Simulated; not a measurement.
Neutral moscovium inside a hard spherical wall (all orbitals vanish at R), configuration held at [Rn] 5f14 6d10 7s2 7p3 and not refilled when levels cross. Calculated with a radial shooting solver on a logarithmic mesh with Libxc functionals: scalar-relativistic Kohn-Sham, r2SCAN, spin-polarised, spherical densities, finite nucleus; open shells are filled with parallel spins first (spin-orbit coupling, left out, can overturn this in heavy ions); meta-GGA in the generalised Kohn-Sham scheme; Fermi nuclear charge, rms radius 6.1 fm (estimated from 0.836 A^(1/3) + 0.57 fm). Eigenvalues in eV for spin up, with the zero of energy where the potential of the charges vanishes at infinity; a dash marks a level that is unbound or too diffuse for the functional's potential to be trusted. A positive occupied level is held by the wall or, in an anion where self-interaction has pushed it up, behind a barrier. The pressure on the wall is -dE/dV.

| R (bohr) | E (hartree) | kinetic (hartree) | e(6p) | e(6d) | e(7s) | e(7p) | e(7d, empty) | e(6f, empty) | pressure (GPa) |
|---|---|---|---|---|---|---|---|---|---|
| free | -50433.2695 | 68448.973 | -87.509 | -22.241 | -19.475 | -5.137 | - | - | 0 |
| 20 | -50433.2695 | 68448.973 | -87.509 | -22.241 | -19.475 | -5.137 | - | - | < 0.0001 |
| 10 | -50433.2691 | 68448.978 | -87.473 | -22.205 | -19.443 | -5.109 | 2.249 | 5.264 | 0.0130 |
| 6 | -50433.2145 | 68449.316 | -86.068 | -20.864 | -18.313 | -3.794 | 7.111 | 11.234 | 4.31 |
| 5 | -50433.0823 | 68450.005 | -84.313 | -19.242 | -16.952 | -1.713 | 12.275 | 15.210 | 22.3 |
| 3 | -50429.6482 | 68466.088 | -67.420 | -3.671 | 0.479 | 27.545 | 64.059 | 43.534 | 1710 |
| 2.5 | -50423.7369 | 68491.312 | -51.733 | 12.726 | 23.502 | 63.647 | 116.32 | 69.386 | 7380 |
| 2 | -50404.0838 | 68568.186 | -18.211 | 53.230 | 89.238 | 158.29 | 237.75 | 129.44 | 41200 |
| 1.5 | -50321.5191 | 68861.599 | 81.927 | 184.01 | 318.34 | 451.50 | 578.54 | 304.42 | 346000 |

Time and hardware: 9 timed runs behind this took 0.6 to 0.68 s of wall time each (median 0.63 s), on one thread (processor not recorded).
